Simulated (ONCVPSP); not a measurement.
**Plane-wave convergence, ONCV potential for hafnium (Hf)**

```
Element                 : Hf
Generator               : ONCVPSP 4.0.1
Type                    : optimised norm-conserving Vanderbilt (ONCV)
Functional              : PW91
Relativity              : scalar-relativistic
Frozen core             : [Xe] 4f14
Valence charge          : 4
Reference configuration : 5d2 6s2
Partial waves           : 6s: rc 3.15 bohr, ncon 5, nbas 8, qcut 2.1 1/bohr, 2 projectors, debl 0.4 Ha; p scattering state at 0.44 Ha: rc 3.05 bohr, ncon 4, nbas 9, qcut 3.1 1/bohr, 2 projectors, debl 0.7 Ha; 5d: rc 2.80 bohr, ncon 4, nbas 7, qcut 5.1 1/bohr, 2 projectors, debl 2 Ha
Local potential         : polynomial inside 2.00 bohr (lpopt 3, dvloc0 -1 Ha)
Core correction         : Teter function, fcfact 2, rcfact 1.65
```

In the p channel the program set the typed energies aside and used 0.050, 0.750 Ha.

Q: For each optimised wave give the share of its norm inside rc, the residual kinetic energy above qcut (Ha) and the cutoffs (Ha) for errors of 10, 1, 0.1 and 0.01 mHa per electron.

A:

```json
{"wave": "6s", "norm inside rc": "0.461", "residual KE": "2.9e-03", "10 mHa": "1.6", "1 mHa": "4.3", "0.1 mHa": "12.8", "0.01 mHa": "15.9"}
{"wave": "s projector 2", "norm inside rc": "0.203", "residual KE": "4.0e-03", "10 mHa": "1.8", "1 mHa": "3.1", "0.1 mHa": "11.3", "0.01 mHa": "21.2"}
{"wave": "p projector 1", "norm inside rc": "0.321", "residual KE": "3.1e-05", "10 mHa": "1.2", "1 mHa": "2.2", "0.1 mHa": "2.9", "0.01 mHa": "22.7"}
{"wave": "p projector 2", "norm inside rc": "0.310", "residual KE": "4.9e-03", "10 mHa": "2.9", "1 mHa": "22.1", "0.1 mHa": "37.1", "0.01 mHa": "46.1"}
{"wave": "5d", "norm inside rc": "0.679", "residual KE": "3.5e-06", "10 mHa": "7.2", "1 mHa": "9.3", "0.1 mHa": "10.9", "0.01 mHa": "12.3"}
{"wave": "d projector 2", "norm inside rc": "0.181", "residual KE": "7.4e-05", "10 mHa": "8.6", "1 mHa": "10.9", "0.1 mHa": "13.1", "0.01 mHa": "25.0"}
```

The occupied waves need 9.3 Ha and 13 Ha for 1 and 0.1 mHa. Note: no bound ghost flagged; GHOST(+) flagged for p at 26.5 eV. 3 of 4 tests not solved or not reliable.

Cost: the ONCVPSP run behind this took 4.6 s of wall time on one thread (processor not recorded).
